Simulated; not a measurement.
Correlation energies from several functionals, in hartree. Species: Ne [Ne]; Cl2+ [Ne] 3s2 3p3; Be+ [He] 2s1. All-electron calculation, non-relativistic Kohn-Sham, LDA (Slater exchange, Perdew-Wang correlation), spin-polarised, spherical densities, point nucleus. Program: a radial shooting solver on a logarithmic mesh with Libxc functionals. Every spin shell is full or empty, so the densities are truly spherical. Functionals are evaluated on that one density, not self-consistently.

| functional | Ne | Cl2+ | Be+ |
|---|---|---|---|
| PW92 | -0.73980 | -1.1950 | -0.17228 |
| VWN5 | -0.74337 | -1.2012 | -0.17312 |
| Wigner | -0.51476 | -0.70570 | -0.10851 |
| PBEsol | -0.40807 | -0.65046 | -0.068555 |
| P86 | -0.38460 | -0.63031 | -0.054592 |
| TPSS | -0.34985 | -0.55911 | -0.051880 |
| B95 | -0.38729 | -0.65436 | -0.061788 |
| Tao-Mo | -0.31066 | -0.50700 | -0.036904 |

Timing: 3 timed runs behind this needed 0.12 to 0.19 s of wall time each, on one thread (processor not recorded).
